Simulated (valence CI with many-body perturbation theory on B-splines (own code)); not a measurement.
# Lr XC: input, log and results

Calculated by valence CI with perturbative core correlation (CI+MBPT): four valence electrons over a frozen Dirac-Fock core [Ne], a basis of 6 s, 6 p, 5 d, 3 f, 1 g functions for each j, with the one-electron correlation potential Σ1 (screened to all orders), the two-electron term Σ2, the three-electron term Σ3, Breit, model QED; selected single and double excitations, second order for the rest, scaled by the run's own slope (own B-spline code, finite nucleus).

Command, and the settings that its task file holds:

```sh
python run_cv.py task.json out
```

```
atom Lr  Z=103  mass_number=266  rms_radius_fm=5.9465
core [Ne]
valence 3s2 3p2
avg = 1
basis = S
breit = 1
cap = 10000
capref = 1200
cscale = 1
de = 0.0
dress = 0
eps = 2e-08
extrap = 1
h = 0.27
hh = 1
l2 = 3
lcore = 6
maxit = 60
n2 = 5
natural = 1
nlev = 21
nno = [3, 3, 3, 2, 1]
nroot = 26
nsp = [3, 3, 2, 1, 0]
pt2 = 1
qed = 1
rpa = 1
s1 = 1
s2 = -1
s3 = 1
screen = 1
tol = 2e-05
whole = 1
```

It took 6.6 s on 1 thread of AMD EPYC 9R45 96-Core Processor (Zen 5) (shared host).

Log. The first blocks belong to the next ion, which gives the ionisation energy. Fields: 2J, parity (1 odd), roots, reference size, generating configurations, candidates as configurations/state functions, variational space P, stored matrix elements, Davidson steps; e2 is the range of second-order energies in hartree. The first line gives the box (bohr), its intervals, the orbitals and the steps of their self-consistent field. Window is the range of levels sought, series limit the energy at which the first omitted orbital would enter, core excitation an estimate of the first excitation out of the core, left out the lowest levels not solved, and shifts from estimates the range by which levels moved from their first estimate, all in cm⁻¹.

```
rmax 0.9 intervals 52 orbitals 36 references ['3s2 3p2', '3s2 3p 3d', '3s 3p3', '3s2 3d2', '3s 3p2 3d'] scf 2 t 0.3
2J=1 par=1 roots 2 ref 37 generators 2 cand 653/940 P 587/865 nnz 0 it 0
2J=1 par=1 roots 2 ref 37 generators 3 cand 337/480 P 659/973 nnz 0 it 0
   second order: generators 7 cand 491/738 e2 -0.00000 -0.00000
reference levels 498, estimated 120, window 33282825 1/cm; series limit 85903468, core excitation 128539234
2J=0 par=0 roots 3 ref 26 generators 6 cand 1215/1844 P 1965/3117 nnz 8.4e+05 it 4
2J=0 par=0 roots 3 ref 26 generators 8 cand 1215/1989 P 2076/3312 nnz 9.6e+05 it 3
   second order: generators 11 cand 1104/1794 e2 -0.00000 -0.00000
2J=2 par=0 roots 3 ref 45 generators 3 cand 1342/4980 P 1151/3560 nnz 1.4e+06 it 4
2J=2 par=0 roots 3 ref 45 generators 5 cand 1980/8082 P 1909/6630 nnz 5e+06 it 4
   second order: generators 9 cand 1728/7350 e2 -0.00001 -0.00001
2J=4 par=0 roots 6 ref 65 generators 9 cand 3037/16527 P 1209/3587 nnz 1.3e+06 it 5
2J=4 par=0 roots 6 ref 65 generators 13 cand 2934/16926 P 2466/9994 nnz 9.5e+06 it 7
   second order: generators 20 cand 1677/10519 e2 -0.00007 -0.00001
2J=4 par=1 roots 7 ref 66 generators 10 cand 3044/16401 P 1124/3585 nnz 1.4e+06 it 4
2J=4 par=1 roots 7 ref 66 generators 15 cand 2969/16815 P 2477/9995 nnz 9.2e+06 it 5
   second order: generators 19 cand 1616/10405 e2 -0.00002 -0.00000
2J=2 par=1 roots 6 ref 55 generators 9 cand 2767/11552 P 1303/3575 nnz 1.3e+06 it 4
2J=2 par=1 roots 6 ref 55 generators 16 cand 2653/11529 P 2463/8065 nnz 5.8e+06 it 5
   second order: generators 19 cand 1975/9727 e2 -0.00002 -0.00000
2J=6 par=1 roots 4 ref 57 generators 7 cand 2699/15865 P 1107/3576 nnz 1.4e+06 it 4
2J=6 par=1 roots 4 ref 57 generators 11 cand 2875/17254 P 2269/9257 nnz 8.3e+06 it 5
   second order: generators 16 cand 1713/11573 e2 -0.00002 -0.00001
2J=6 par=0 roots 2 ref 45 generators 4 cand 2478/14956 P 944/3552 nnz 1.5e+06 it 4
2J=6 par=0 roots 2 ref 45 generators 5 cand 2485/14778 P 1913/8613 nnz 7.9e+06 it 5
   second order: generators 10 cand 1772/10551 e2 -0.00002 -0.00001
2J=0 par=1 roots 3 ref 21 generators 6 cand 1499/2441 P 1924/3019 nnz 8.2e+05 it 3
2J=0 par=1 roots 3 ref 21 generators 7 cand 1434/2551 P 1998/3125 nnz 8.6e+05 it 4
   second order: generators 10 cand 1360/2445 e2 -0.00001 -0.00000
2J=8 par=0 roots 1 ref 34 generators 3 cand 2037/12253 P 1130/3546 nnz 1.4e+06 it 4
2J=8 par=0 roots 1 ref 34 generators 4 cand 1982/11929 P 1774/6800 nnz 4.8e+06 it 5
   second order: generators 7 cand 1631/9424 e2 -0.00002 -0.00002
2J=8 par=1 roots 1 ref 38 generators 3 cand 1946/10395 P 954/3526 nnz 1.6e+06 it 4
2J=8 par=1 roots 1 ref 38 generators 3 cand 1686/9397 P 1249/4865 nnz 3.1e+06 it 4
   second order: generators 6 cand 1857/10209 e2 -0.00002 -0.00002
left out: unestimated 48367195, estimated 35432492, shifts from estimates 0 to 124
operators 0.3
```

The Davidson iterations converged. The settings are bad on purpose, so the numbers may not be properties of the ion.

The last digits are not significant, and no measured levels were compared; by estimate large intervals hold to a few tenths of a per cent, small ones and those within an open d or f shell to about a per cent.

```
Valence energy                            : -2323.106 hartree
Ionisation energy                         : 15348 eV (NIST: 15300 ± 300 eV (theoretical))
Reference configurations for the orbitals : 3s2 3p2, 3s2 3p 3d, 3s 3p3, 3s2 3d2, 3s 3p2 3d
Radial orbitals                           : 36
Box radius                                : 0.9365 bohr
Largest variational space                 : 9995
Lowest levels                             : (3s^2 3p1/2^2) J=0 0.00, (3s^2 3p1/2 3p3/2) J=1 15043, (3s^2 3p1/2 3p3/2) J=2 15144, (3s 3p1/2^2 3p3/2) J=2 17446, (3s 3p1/2^2 3p3/2) J=1 17708, (3s^2 3p1/2 3d3/2) J=2 17752, (3s^2 3p1/2 3d3/2) J=1 18434, (3s 3p1/2^2 3d3/2) J=1 20219, (3s 3p1/2^2 3d3/2) J=2 20319, (3s^2 3p1/2 3d5/2) J=2 21010, (3s^2 3p1/2 3d5/2) J=3 21041, (3s 3p1/2^2 3d5/2) J=3 23421, (3s 3p1/2^2 3d5/2) J=2 23606, (3s^2 3p3/2^2) J=2 30300 × 10³ cm⁻¹
```

Levels are named by their leading jj configuration (3d3/2^4 stands for four electrons in 3d with j = 3/2), which in mixed levels can hold well under half, so a name can repeat and another be missing.
